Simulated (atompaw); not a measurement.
## How hard is this Cm PAW (atompaw) potential?

Cm (Z = 96), PAW, made with atompaw 4.2.0.5 (PBE, scalar-relativistic). Core [Xe] 4f14 5d10, reference 5f7 6s2 6p6 6d1 7s2 7p0. Waves: 6s (bound): rc 2.55 bohr; 7s (bound): rc 3.00 bohr; 6p (bound): rc 2.20 bohr; 7p (bound, empty): rc 2.60 bohr; 6d (bound): rc 3.00 bohr; 6d channel at 0.25 Ry: rc 3.00 bohr; 5f (bound): rc 1.30 bohr; 5f channel at 1.05 Ry: rc 1.30 bohr. Local part: ultrasoft scheme with l = 4 at 0 Ry, radius 2.60 bohr. Core correction: smooth core density matched at 2.45 bohr. Augmentation charge: besselshape compensation charge, radius 2.35 bohr; PAW radius 3.00 bohr; waves and projectors: custom polynom vanderbiltortho.

The pseudo-atom Hamiltonian at the reference potential is diagonalised in spherical Bessel functions j_l(qr) that vanish at 20 bohr, with q² up to the cutoff. All-electron valence levels (Ry): 6s -4.1198, 7s -0.3327, 6p -1.9073, 7p -0.0818, 6d -0.1475, 5f -0.4998.

Question: How do the lowest levels (Ry) of each channel move with the cutoff, and are there ghosts?

Answer:

```csv
cutoff (Ry),s #1,s #2,s #3,p #1,p #2,p #3,d #1,f #1,Σ f·Δε (mRy)
8,-4.1177,-0.3325,-0.0036,-1.8146,-0.0799,0.0501,-0.1456,0.0956,4730.2
15,-4.1194,-0.3327,-0.0036,-1.9067,-0.0816,0.0495,-0.1473,0.0956,4172.2
30,-4.1198,-0.3327,-0.0036,-1.9073,-0.0817,0.0495,-0.1475,0.0954,4166.2
45,-4.1198,-0.3327,-0.0036,-1.9073,-0.0817,0.0495,-0.1475,-0.3153,1291.5
70,-4.1198,-0.3327,-0.0036,-1.9073,-0.0817,0.0495,-0.1475,-0.4933,45.0
100,-4.1198,-0.3327,-0.0036,-1.9073,-0.0817,0.0495,-0.1475,-0.4973,17.6
160,-4.1198,-0.3327,-0.0036,-1.9073,-0.0817,0.0495,-0.1475,-0.4995,1.7
230,-4.1198,-0.3327,-0.0036,-1.9073,-0.0817,0.0495,-0.1475,-0.4997,0.3
400,-4.1198,-0.3327,-0.0036,-1.9073,-0.0817,0.0495,-0.1475,-0.4998,0.0
```

Result: no extra level below or beside the all-electron valence levels (s, p, d, f tested); 10 mRy is reached at 110 Ry and 1 mRy at 180 Ry.

Time and hardware: the atompaw run behind this needed 11 s on one thread (processor not recorded).
